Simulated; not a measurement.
Problem. All-electron atom: Pu39+ in [Kr] 4d10 4f9. Calculated with a radial shooting solver on a logarithmic mesh with Libxc functionals: Dirac Kohn-Sham, PBE, spin-unpolarised, spherical densities, finite nucleus; open shells fill j = l - 1/2 first; Fermi nuclear charge, rms radius 5.8948 fm. Some entries of the table are withheld. Estimate them.

| orbital | occ. | eigenvalue (eV) | r(max) (bohr) |
|---|---|---|---|
| 1s1/2 | 2 | -123347.8 | 0.007817 |
| 2s1/2 | 2 | -24411.41 | 0.04699 |
| 2p1/2 | 2 | (1) | 0.03330 |
| 2p3/2 | 4 | (2) | 0.04249 |
| 3s1/2 | 2 | -7267.579 | 0.1326 |
| 3p1/2 | 2 | (3) | 0.1225 |
| 3p3/2 | 4 | (4) | 0.1406 |
| 3d3/2 | 4 | (5) | 0.1079 |
| 3d5/2 | 6 | (6) | 0.1126 |
| 4s1/2 | 2 | -2848.635 | 0.2909 |
| 4p1/2 | 2 | -2685.671 | (7) |
| 4p3/2 | 4 | -2402.614 | (8) |
| 4d3/2 | 4 | (9) | (10) |
| 4d5/2 | 6 | (11) | (12) |
| 4f5/2 | 6 | -1757.304 | 0.2588 |
| 4f7/2 | 3 | -1741.729 | 0.2625 |

Solution. 
(1) 2p1/2 eigenvalue (eV): -23637.88
(2) 2p3/2 eigenvalue (eV): -19373.77
(3) 3p1/2 eigenvalue (eV): -6911.052
(4) 3p3/2 eigenvalue (eV): -5916.178
(5) 3d3/2 eigenvalue (eV): -5348.703
(6) 3d5/2 eigenvalue (eV): -5148.702
(7) 4p1/2 r(max) (bohr): 0.2859
(8) 4p3/2 r(max) (bohr): 0.3185
(9) 4d3/2 eigenvalue (eV): -2143.324
(10) 4d3/2 r(max) (bohr): 0.3039
(11) 4d5/2 eigenvalue (eV): -2089.175
(12) 4d5/2 r(max) (bohr): 0.3129

Cost: the calculation behind this took 0.12 s (wall time) on one thread (processor not recorded).
